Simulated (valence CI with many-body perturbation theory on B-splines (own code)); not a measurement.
Ra XXV: calculated level list

Calculated by valence CI with perturbative core correlation (CI+MBPT): four valence electrons over a frozen Dirac-Fock core [Kr] 4d10 4f14, radial functions for each j: 11 s, 11 p, 9 d, 7 f, 5 g, 2 h, 1 i, with the one-electron correlation potential Σ1 (screened to all orders), the two-electron term Σ2, the three-electron term Σ3, Breit, model QED; selected single and double excitations, second order for the rest (own B-spline code, finite nucleus).

No measured spectrum was set against this ion. As an estimate, levels hold to about 250 cm⁻¹ or 0.2 % of their energy and the worst to 1 %, as in measured heavy ions of charge 2 to 7. The list stops below the first excitations out of the core.

Levels 1 to 7 of 7, with energies above the lowest level, (5s^2 5p1/2^2) J=0. "Leading %" is the weight of the configuration and term that name the level; weights of strongly mixed levels are sums over their largest components and can fall short. In the jj column 3d3/2^4 stands for four electrons in 3d with j = 3/2. Lifetimes count E1, E2, E3, M1 and M2 decay at the calculated energies, and are blank where another channel may lead or the interval is too uncertain; long ones can be off by a factor of two.

```tsv
No.	Configuration	Term	J	E (cm⁻¹)	Leading %	Second component	Lifetime	Leading jj
1	5s²5p²	³P	0	0	70	29 % 5s²5p² ¹S		5s^2 5p1/2^2 (99 %)
2	5s²5p²	³P	1	384500	99		1.44 μs	5s^2 5p1/2 5p3/2 (99 %)
3	5s²5p²	¹D	2	403560	63	36 % 5s²5p² ³P	17.7 μs	5s^2 5p1/2 5p3/2 (99 %)
4	5s²5p²	³P	2	803100	63	36 % 5s²5p² ¹D	751 ns	5s^2 5p3/2^2 (99 %)
5	5s²5p²	¹S	0	844700	70	29 % 5s²5p² ³P	584 ns	5s^2 5p3/2^2 (99 %)
6	5s5p³	³P°	2	848230	45	32 % 5s5p³ ⁵S°	78.9 ps	5s 5p1/2^2 5p3/2 (97 %)
7	5s5p³	³D°	1	910880	37	25 % 5s5p³ ¹P°	5.42 ps	5s 5p1/2^2 5p3/2 (94 %)
```

The ionisation energy to 5s²5p ²P°1/2 of the next ion comes out as 720.66 eV (NIST: 740 ± 40 eV (theoretical)). All 7 levels together are meant to be complete up to 921660 cm⁻¹.

Time and hardware: the calculation behind this needed 2.3 min of wall time on one thread of AMD EPYC 7R43 (Zen 3). The host was shared with other jobs, which can slow a run.
